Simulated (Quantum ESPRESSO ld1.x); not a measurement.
The fermium ion Fm3+, configuration [Rn] 5f11 (the NIST ground configuration).

Method: Dirac Kohn-Sham, revPBE, spin-unpolarised, spherical densities, point nucleus; open shells are shared between the two j in proportion to 2j + 1; computed with ld1.x of Quantum ESPRESSO 7.5.

Energy parts (eV):
part                    energy
total                  -950281
kinetic                1232661
electron-nucleus      -2514705
Hartree                 347038
exchange-correlation    -15275

Orbitals (lengths in bohr, moments of r in powers of bohr; r(max) is where P^2 peaks; r(90%) holds 90 % of the orbital's charge):
| orbital | occ. | eigenvalue (eV) | r(90%) | <r^4> | r(max) | <1/r> |
|---|---|---|---|---|---|---|
| 1s1/2 | 2 | -142601 | 0.0224 | 1.230e-07 | 0.0069 | 145.0 |
| 2s1/2 | 2 | -27536.7 | 0.0787 | 0.00001595 | 0.042 | 37.36 |
| 2p1/2 | 2 | -26603.4 | 0.0677 | 8.894e-06 | 0.030 | 37.16 |
| 2p3/2 | 4 | -20747.3 | 0.0828 | 0.00001968 | 0.040 | 25.12 |
| 3s1/2 | 2 | -7151.01 | 0.191 | 0.0005673 | 0.120 | 13.41 |
| 3p1/2 | 2 | -6730.55 | 0.184 | 0.0004744 | 0.111 | 13.27 |
| 3p3/2 | 4 | -5351.58 | 0.212 | 0.0008439 | 0.130 | 10.07 |
| 3d3/2 | 4 | -4716.17 | 0.188 | 0.0005222 | 0.100 | 9.976 |
| 3d5/2 | 6 | -4451.80 | 0.196 | 0.0006115 | 0.105 | 9.396 |
| 4s1/2 | 2 | -1928.31 | 0.399 | 0.01106 | 0.268 | 5.744 |
| 4p1/2 | 2 | -1735.04 | 0.400 | 0.01104 | 0.264 | 5.618 |
| 4p3/2 | 4 | -1360.69 | 0.454 | 0.01838 | 0.300 | 4.524 |
| 4d3/2 | 4 | -1062.98 | 0.456 | 0.01836 | 0.286 | 4.351 |
| 4d5/2 | 6 | -996.671 | 0.471 | 0.02099 | 0.297 | 4.147 |
| 4f5/2 | 6 | -604.400 | 0.464 | 0.01953 | 0.247 | 3.908 |
| 4f7/2 | 8 | -585.982 | 0.471 | 0.02081 | 0.251 | 3.832 |
| 5s1/2 | 2 | -465.633 | 0.799 | 0.1802 | 0.542 | 2.604 |
| 5p1/2 | 2 | -386.276 | 0.830 | 0.2086 | 0.555 | 2.486 |
| 5p3/2 | 4 | -289.356 | 0.945 | 0.3517 | 0.630 | 2.068 |
| 5d3/2 | 4 | -174.999 | 1.05 | 0.5400 | 0.667 | 1.849 |
| 5d5/2 | 6 | -160.665 | 1.10 | 0.6288 | 0.689 | 1.767 |
| 6s1/2 | 2 | -88.9539 | 1.76 | 4.220 | 1.14 | 1.090 |
| 6p1/2 | 2 | -65.0527 | 1.97 | 6.578 | 1.22 | 0.9717 |
| 6p3/2 | 4 | -49.3365 | 2.33 | 12.84 | 1.44 | 0.7962 |
| 5f5/2 | 4.71429 | -35.6108 | 1.66 | 3.535 | 0.815 | 1.267 |
| 5f7/2 | 6.28571 | -33.5268 | 1.72 | 4.065 | 0.828 | 1.230 |

The highest occupied level is 5f7/2 at -33.527 eV. The density falls to 0.001 e/bohr^3 at r = 3.33 bohr. For comparison, the ionisation energy in NIST's Atomic Spectra Database is 39.3 eV (semi-empirical). In exact Kohn-Sham theory the highest level is minus the ionisation energy, but local and semilocal functionals leave it too shallow, through self-interaction and a potential that decays too fast; potentials with the right tail come closer.

Beside tabulated values, note that spin-unpolarised runs miss the spin-polarisation part of the exchange energy of open shells.

Cost: the calculation behind this took 2 s of wall time on one thread (processor not recorded).
